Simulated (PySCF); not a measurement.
Predicted microwave data (PBE0/pcSseg-1 in PySCF (dipole) on a GFN2-xTB geometry, gas phase) for one isomer of C6H13PSi:

| Property | Result |
| --- | --- |
| Rotational constants | A = 2451, B = 877.2, C = 700.5 MHz |
| Dipole components | \|μa\| = 0.19 D, \|μb\| = 0.80 D, \|μc\| = 0.04 D |
| Inertial defect | -60.87 u·Å² |
| κ | -0.80 |

Problem. Which candidate fits, each taken in the one conformer that was computed?
A. `[CH3:1][SiH2:2][P:3]1[CH:4]=[C:5]([CH3:6])[CH2:7][CH2:8]1` with C1–Si2–P3–C4 76°, Si2–P3–C4–C5 90°, C4–C5–C7–C8 17°, C5–C7–C8–P3 -23°, Si2–P3–C8–C7 -79°
B. `[CH2:1]=[C:2]([CH3:3])[P:4]1[CH2:5][CH:6]([SiH3:7])[CH2:8]1` with C1–C2–P4–C5 55°, C2–P4–C5–C6 81°, P4–C5–C6–Si7 143°, C5–C6–C8–P4 -20°, C2–P4–C8–C6 -81°
C. `[CH3:1][CH:2]([CH3:3])[CH2:4][P:5]=[C:6]=[CH:7][SiH3:8]` with C1–C2–C4–P5 -175°, C2–C4–P5–C6 60°
D. `[CH3:1][C:2]1=[CH:3][P:4]([CH2:5][SiH3:6])[CH2:7][CH2:8]1` with C3–P4–C5–Si6 -48°, C2–C3–P4–C5 98°, C3–P4–C7–C8 10°, P4–C7–C8–C2 -13°, C1–C2–C8–C7 -171°
E. `[CH3:1]/[C:2]([SiH3:3])=[P:4]/[CH:5]1[CH2:6][CH2:7][CH2:8]1` with C2–P4–C5–C6 175°, P4–C5–C6–C7 -130°, C5–C6–C7–C8 10°, C6–C7–C8–C5 -10°, P4–C5–C8–C7 128°
F. `[CH3:1][CH2:2][CH2:3][CH2:4][P:5]1[CH:6]=[C:7]1[SiH3:8]` with C1–C2–C3–C4 177°, C2–C3–C4–P5 -63°, C3–C4–P5–C6 -48°

Solution. E. It is C/C([SiH3])=P/C1CCC1, an asymmetric top, point group C1. The candidates at the same level (rigid rotor, commonest isotopes):

```json
{"SMILES": "C[SiH2]P1C=C(C)CC1", "A (MHz)": "2253", "B (MHz)": "940.6", "C (MHz)": "818.5", "μa (D)": "1.28", "μb (D)": "0.77", "μc (D)": "1.02", "Δ (u·Å²)": "-144.23", "point group": "C1", "rotor": "asymmetric top"}
{"SMILES": "CC(C)CP=C=C[SiH3]", "A (MHz)": "1736", "B (MHz)": "802.0", "C (MHz)": "646.8", "μa (D)": "0.18", "μb (D)": "1.33", "μc (D)": "0.79", "Δ (u·Å²)": "-139.81", "point group": "C1", "rotor": "asymmetric top"}
{"SMILES": "C=C(C)P1CC([SiH3])C1", "A (MHz)": "2787", "B (MHz)": "773.2", "C (MHz)": "754.7", "μa (D)": "0.02", "μb (D)": "0.50", "μc (D)": "1.08", "Δ (u·Å²)": "-165.27", "point group": "–", "rotor": "–"}
{"SMILES": "C/C([SiH3])=P/C1CCC1", "A (MHz)": "2451", "B (MHz)": "877.2", "C (MHz)": "700.5", "μa (D)": "0.19", "μb (D)": "0.80", "μc (D)": "0.04", "Δ (u·Å²)": "-60.87", "point group": "C1", "rotor": "asymmetric top"}
{"SMILES": "CCCCP1C=C1[SiH3]", "A (MHz)": "3252", "B (MHz)": "586.0", "C (MHz)": "576.8", "μa (D)": "0.12", "μb (D)": "1.30", "μc (D)": "0.55", "Δ (u·Å²)": "-141.60", "point group": "C1", "rotor": "near-prolate asymmetric top"}
{"SMILES": "CC1=CP(C[SiH3])CC1", "A (MHz)": "1822", "B (MHz)": "1136", "C (MHz)": "935.4", "μa (D)": "0.80", "μb (D)": "1.09", "μc (D)": "0.58", "Δ (u·Å²)": "-182.04", "point group": "C1", "rotor": "asymmetric top"}
```

`CC(C)CP=C=C[SiH3]` has A 29 % too low; `CCCCP1C=C1[SiH3]` has B 33 % too low; `CC1=CP(C[SiH3])CC1` has C 34 % too high; `C=C(C)P1CC([SiH3])C1` has A 14 % too high; `C[SiH2]P1C=C(C)CC1` has C 17 % too high. No structure here is proved a minimum.

Cost: 6 timed runs behind this (PBE0/pcSseg-1 NMR shielding; inputs of 21 atoms) took 33 to 74 s of wall time each (median 49 s), on one thread of various AMD EPYC and Arm Neoverse processors (where recorded). Some hosts were shared, so the times are rough.
